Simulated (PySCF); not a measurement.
Geometry (Å), X unknown:
| atom | x | y | z |
| --- | --- | --- | --- |
| X1 | 0.07 | 0.02 | -1.51 |
| N2 | 0.10 | 0.02 | 0.69 |
| C3 | 1.07 | 0.31 | 1.55 |
| C4 | 0.60 | 0.16 | 2.87 |
| C5 | -0.72 | -0.23 | 2.73 |
| N6 | -0.97 | -0.30 | 1.41 |
| H7 | 2.05 | 0.60 | 1.20 |
| H8 | 1.15 | 0.32 | 3.80 |
| H9 | -1.49 | -0.46 | 3.47 |
| H10 | -1.83 | -0.55 | 0.94 |
| Si11 | 0.00 | 0.01 | -3.84 |
| H12 | 1.32 | 0.37 | -4.46 |
| H13 | -1.00 | 0.99 | -4.39 |
| H14 | -0.38 | -1.32 | -4.41 |

Total charge 0, multiplicity 1, PBE0-D3(BJ)/def2-SVP geometry.

GIAO shieldings of the other atoms, PBE0, x2c-TZVPall-2c with free s on X and pcSseg-1 elsewhere, two-component X2C with screened spin–orbit coupling, gas phase (PySCF).

```json
{"atoms": "N2", "spin-free (ppm)": "-22.5", "with spin–orbit (ppm)": "-61.0"}
{"atoms": "N6", "spin-free (ppm)": "46.5", "with spin–orbit (ppm)": "47.3"}
{"atoms": "C3", "spin-free (ppm)": "40.3", "with spin–orbit (ppm)": "41.2"}
{"atoms": "C4", "spin-free (ppm)": "72.7", "with spin–orbit (ppm)": "72.3"}
{"atoms": "C5", "spin-free (ppm)": "52.6", "with spin–orbit (ppm)": "52.8"}
{"atoms": "H7", "spin-free (ppm)": "23.43", "with spin–orbit (ppm)": "23.38"}
{"atoms": "H8", "spin-free (ppm)": "24.59", "with spin–orbit (ppm)": "24.45"}
{"atoms": "H9", "spin-free (ppm)": "23.75", "with spin–orbit (ppm)": "23.56"}
{"atoms": "H10", "spin-free (ppm)": "21.80", "with spin–orbit (ppm)": "21.71"}
{"atoms": "H12/H13/H14", "spin-free (ppm)": "27.91", "with spin–orbit (ppm)": "27.28"}
```

The difference holds spin–orbit coupling.

Q: What is X, and roughly what is its own shielding with spin–orbit coupling?

A: X is gold (Au); σ = 11832 ppm at X1. The compound is Au(pzH)(SiH3), C3H7AuN2Si.

Run times: of two timed runs behind this (inputs of 14 atoms), the shorter took 59 s of wall time and the longer 3.9 min, on one thread of AMD EPYC 9R45. The hosts were shared, so the times are rough.
